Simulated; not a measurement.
Spin states of FeH2, started bent 150. Each multiplicity (1, 3, 5, 7) was relaxed separately from this start (or a copy with other small noise):

```xyz
3

Fe    -0.0193    -0.0205    -0.2847
H      1.6147    -0.0139     0.1500
H     -1.5954     0.0343     0.1347
```

Charge 0. Energies are electronic, without zero-point terms. Only these multiplicities were tried. The multiplicity alone is fixed; the spatial state is the one that the search reached.

**Question.** Which multiplicity is lowest with B3LYP (VWN5)/def2-TZVP (unrestricted), and by how much?

**Answer.** Quintet < triplet < broken-symmetry M_S = 0 state < septet. The quintet lies lowest; the triplet follows 19.4 kcal/mol above it.

```csv
state,ΔE (kcal/mol),<S²>,point group,bonding,Hessian
broken-symmetry M_S = 0 state,32.6,1.19,C2v,"same bonds, bent, 107°",minimum
triplet,19.4,2.11,C2v,"same bonds, bent, 100°",minimum
quintet,0.0,6.02,C2v,"same bonds, bent, 162°",minimum
septet,63.8,12.00,C2v,"same bonds, bent, 80°",minimum
```

- broken-symmetry M_S = 0 state: distances Fe1–H2 1.530 Å, Fe1–H3 1.530 Å; angles at Fe1 107°.
- triplet: distances Fe1–H2 1.527 Å, Fe1–H3 1.527 Å; angles at Fe1 100°.
- quintet: distances Fe1–H2 1.646 Å, Fe1–H3 1.646 Å; angles at Fe1 162°.
- septet: distances Fe1–H2 1.703 Å, Fe1–H3 1.703 Å; angles at Fe1 80°.

broken-symmetry M_S = 0 state: With <S²> = 1.19, this M_S = 0 solution mixes singlet and higher spin states and is not a pure singlet.
triplet: <S²> is 2.11 against 2.00 for a pure state.
